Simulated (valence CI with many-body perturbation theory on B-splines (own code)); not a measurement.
# E1 transitions of Rg⁸⁰⁺

Computed by configuration interaction combined with many-body perturbation theory (CI+MBPT): three valence electrons over a frozen Dirac-Fock core [Ar] 3d10, radial functions for each j: 11 s, 11 p, 9 d, 7 f, 5 g, 2 h, 1 i, with the one-electron correlation potential Σ1 (screened to all orders), the two-electron term Σ2, the three-electron term Σ3, Breit, model QED; selected single and double excitations, second order for the rest (own B-spline code, finite nucleus).

No measured spectrum was set against this ion. As an estimate, large intervals hold to a few tenths of a per cent, small ones and those within an open d or f shell to about a per cent. The start configuration was taken from a lighter ion of the sequence.

Lines 101 to 150 of 268 in falling wavelength, among levels below 199.99 Ry, chosen from the strongest by gf and those to the six lowest levels. Wavelengths and rates use the calculated energies. Electric multipoles are in the length gauge, E1 and E2 with the static RPA response of the core. Weak lines are less certain than strong ones. Lines between different terms over intervals too small for the method are left out, as are lines whose strength nearly cancels. The highest levels of a list are the least certain.

Levels are named by their leading jj configuration (3d3/2^4 stands for four electrons in 3d with j = 3/2), which in mixed levels can hold well under half, so a name can repeat and another be missing. Letters in brackets count levels of one name in rising energy.

| λ vac (nm) | Upper | Lower | A (s⁻¹) | S (a.u.) with core polarisation | S without |
| --- | --- | --- | --- | --- | --- |
| 2.647 | (4s 4p1/2 4d5/2) J=5/2 [a] | (4s 4p1/2 4p3/2) J=3/2 [a] | 2.07e+12 | 1.14e-01 | 1.18e-01 |
| 2.644 | (4p1/2 4p3/2 4d5/2) J=7/2 [b] | (4p1/2 4p3/2^2) J=5/2 | 3.17e+12 | 2.31e-01 | 2.40e-01 |
| 2.642 | (4s 4p3/2 4d5/2) J=3/2 [b] | (4s 4p3/2^2) J=1/2 | 1.83e+12 | 6.67e-02 | 6.93e-02 |
| 2.641 | (4s 4p3/2 4d5/2) J=5/2 [b] | (4s 4p3/2^2) J=3/2 | 3.65e+12 | 1.99e-01 | 2.07e-01 |
| 2.637 | (4s 4p3/2 4d5/2) J=7/2 [a] | (4s 4p3/2^2) J=5/2 | 2.06e+12 | 1.49e-01 | 1.55e-01 |
| 2.636 | (4p1/2 4p3/2 4d5/2) J=5/2 [b] | (4p1/2 4p3/2^2) J=3/2 | 3.36e+12 | 1.82e-01 | 1.89e-01 |
| 2.622 | (4s 4p3/2 4d5/2) J=3/2 [a] | (4s 4p3/2^2) J=5/2 | 3.44e+11 | 1.22e-02 | 1.27e-02 |
| 2.607 | (4s 4p1/2 4d5/2) J=5/2 [b] | (4s 4p1/2 4p3/2) J=5/2 | 3.83e+11 | 2.01e-02 | 2.09e-02 |
| 2.599 | (4p1/2^2 4f5/2) J=5/2 | (4p1/2^2 4d3/2) J=3/2 | 1.51e+12 | 7.85e-02 | 8.15e-02 |
| 2.594 | (4s 4p1/2 4f5/2) J=7/2 | (4s 4p1/2 4d3/2) J=5/2 | 1.39e+12 | 9.59e-02 | 9.95e-02 |
| 2.594 | (4s 4p1/2 4d5/2) J=3/2 | (4s 4p1/2 4p3/2) J=5/2 | 4.53e+10 | 1.56e-03 | 1.62e-03 |
| 2.584 | (4s 4p1/2 4f5/2) J=5/2 [a] | (4s 4p1/2 4d3/2) J=3/2 [a] | 1.46e+12 | 7.44e-02 | 7.73e-02 |
| 2.564 | (4s 4p3/2 4d5/2) J=7/2 [b] | (4s 4p3/2^2) J=5/2 | 1.67e+12 | 1.11e-01 | 1.15e-01 |
| 2.551 | (4s 4p1/2 4f5/2) J=5/2 [b] | (4s 4p1/2 4d3/2) J=5/2 | 2.87e+11 | 1.41e-02 | 1.47e-02 |
| 2.522 | (4s 4p1/2 4d5/2) J=5/2 [b] | (4s 4p1/2 4p3/2) J=3/2 [a] | 1.34e+10 | 6.36e-04 | 6.61e-04 |
| 2.510 | (4s 4p1/2 4d5/2) J=3/2 | (4s 4p1/2 4p3/2) J=3/2 [a] | 1.70e+11 | 5.30e-03 | 5.51e-03 |
| 2.243 | (4s^2 4f5/2) J=5/2 | (4s 4p1/2 4p3/2) J=3/2 [b] | 8.02e+10 | 2.68e-03 | 2.79e-03 |
| 2.168 | (4s^2 4f5/2) J=5/2 | (4s 4p1/2 4p3/2) J=5/2 | 1.32e+08 | 3.98e-06 | 4.13e-06 |
| 2.109 | (4s^2 4f5/2) J=5/2 | (4s 4p1/2 4p3/2) J=3/2 [a] | 2.93e+09 | 8.14e-05 | 8.48e-05 |
| 1.981 | (4s^2 4f7/2) J=7/2 | (4s 4p1/2 4p3/2) J=5/2 | 1.80e+09 | 5.51e-05 | 5.71e-05 |
| 1.756 | (4s^2 4p3/2) J=3/2 | (4s 4p1/2^2) J=1/2 | 5.39e+09 | 5.75e-05 | 5.99e-05 |
| 1.752 | (4p1/2^2 4d3/2) J=3/2 | (4s^2 4p3/2) J=3/2 | 1.27e+08 | 1.35e-06 | 1.41e-06 |
| 1.401 | (4p1/2^2 4d5/2) J=5/2 | (4s^2 4p3/2) J=3/2 | 5.06e+07 | 4.12e-07 | 4.26e-07 |
| 1.305 | (4s 4p1/2 4f5/2) J=5/2 [a] | (4s^2 4p3/2) J=3/2 | 7.90e+08 | 5.20e-06 | 5.42e-06 |
| 1.281 | (4p1/2^2 4f5/2) J=5/2 | (4s 4p1/2 4p3/2) J=3/2 [b] | 1.34e+10 | 8.35e-05 | 8.71e-05 |
| 1.275 | (4s 4p1/2 4f5/2) J=5/2 [b] | (4s^2 4p3/2) J=3/2 | 8.82e+09 | 5.42e-05 | 5.65e-05 |
| 1.274 | (4s 4p1/2 4f5/2) J=3/2 | (4s^2 4p3/2) J=3/2 | 4.49e+10 | 1.83e-04 | 1.92e-04 |
| 1.256 | (4p1/2^2 4f5/2) J=5/2 | (4s 4p1/2 4p3/2) J=5/2 | 2.13e+10 | 1.25e-04 | 1.31e-04 |
| 1.236 | (4p1/2^2 4f5/2) J=5/2 | (4s 4p1/2 4p3/2) J=3/2 [a] | 1.03e+08 | 5.75e-07 | 6.04e-07 |
| 1.205 | (4s 4p1/2 4f7/2) J=5/2 | (4s^2 4p3/2) J=3/2 | 3.84e+09 | 1.99e-05 | 2.07e-05 |
| 1.187 | (4p1/2^2 4f7/2) J=7/2 | (4s 4p1/2 4p3/2) J=5/2 | 5.19e+08 | 3.42e-06 | 3.54e-06 |
| 1.131 | (4s 4p1/2 4p3/2) J=3/2 [a] | (4s^2 4p1/2) J=1/2 | 3.75e+11 | 1.07e-03 | 1.12e-03 |
| 1.129 | (4p1/2 4p3/2 4d5/2) J=7/2 [a] | (4s 4p1/2 4d5/2) J=5/2 [b] | 1.45e+12 | 8.25e-03 | 8.61e-03 |
| 1.128 | (4s 4p3/2 4d5/2) J=5/2 [a] | (4s^2 4d5/2) J=5/2 | 4.99e+12 | 2.12e-02 | 2.21e-02 |
| 1.123 | (4s 4p3/2^2) J=5/2 | (4s^2 4p3/2) J=3/2 | 7.88e+12 | 3.30e-02 | 3.45e-02 |
| 1.120 | (4p1/2 4p3/2 4d5/2) J=3/2 | (4s 4p1/2 4d5/2) J=3/2 | 1.20e+13 | 3.33e-02 | 3.48e-02 |
| 1.119 | (4s 4p3/2 4d5/2) J=7/2 [a] | (4s^2 4d5/2) J=5/2 | 2.65e+12 | 1.47e-02 | 1.53e-02 |
| 1.119 | (4p1/2 4p3/2 4d5/2) J=7/2 [a] | (4s 4p1/2 4d5/2) J=7/2 | 1.33e+12 | 7.38e-03 | 7.71e-03 |
| 1.117 | (4p1/2 4p3/2^2) J=3/2 | (4s 4p1/2 4p3/2) J=1/2 | 1.63e+13 | 4.48e-02 | 4.68e-02 |
| 1.116 | (4s 4p3/2 4d5/2) J=3/2 [a] | (4s^2 4d5/2) J=5/2 | 3.21e+12 | 8.82e-03 | 9.21e-03 |
| 1.115 | (4p1/2 4p3/2 4d5/2) J=5/2 [a] | (4s 4p1/2 4d5/2) J=5/2 [b] | 1.18e+13 | 4.87e-02 | 5.08e-02 |
| 1.114 | (4p1/2 4p3/2^2) J=3/2 | (4s 4p1/2 4p3/2) J=3/2 [b] | 2.46e+12 | 6.71e-03 | 7.01e-03 |
| 1.114 | (4p1/2 4p3/2 4d5/2) J=9/2 | (4s 4p1/2 4d5/2) J=7/2 | 1.40e+13 | 9.54e-02 | 9.95e-02 |
| 1.112 | (4p1/2 4p3/2^2) J=5/2 | (4s 4p1/2 4p3/2) J=3/2 [b] | 1.58e+13 | 6.44e-02 | 6.72e-02 |
| 1.111 | (4p1/2 4p3/2 4d3/2) J=5/2 [a] | (4s 4p1/2 4d3/2) J=5/2 | 7.29e+12 | 2.96e-02 | 3.09e-02 |
| 1.106 | (4p1/2 4p3/2 4d3/2) J=3/2 [a] | (4s 4p1/2 4d3/2) J=5/2 | 4.79e+12 | 1.28e-02 | 1.34e-02 |
| 1.106 | (4p1/2 4p3/2 4d5/2) J=7/2 [a] | (4s 4p1/2 4d5/2) J=5/2 [a] | 1.90e+13 | 1.01e-01 | 1.06e-01 |
| 1.106 | (4s 4p3/2 4d5/2) J=7/2 [b] | (4s^2 4d5/2) J=5/2 | 2.78e+13 | 1.48e-01 | 1.55e-01 |
| 1.105 | (4p1/2 4p3/2 4d5/2) J=5/2 [a] | (4s 4p1/2 4d5/2) J=7/2 | 4.08e+12 | 1.63e-02 | 1.70e-02 |
| 1.104 | (4p1/2 4p3/2 4d3/2) J=3/2 [b] | (4s 4p1/2 4d3/2) J=3/2 [b] | 5.27e+12 | 1.40e-02 | 1.46e-02 |

The calculation behind this took 2 min (wall time) on one thread of Arm Neoverse V1. The host was shared with other jobs, which can slow a run.
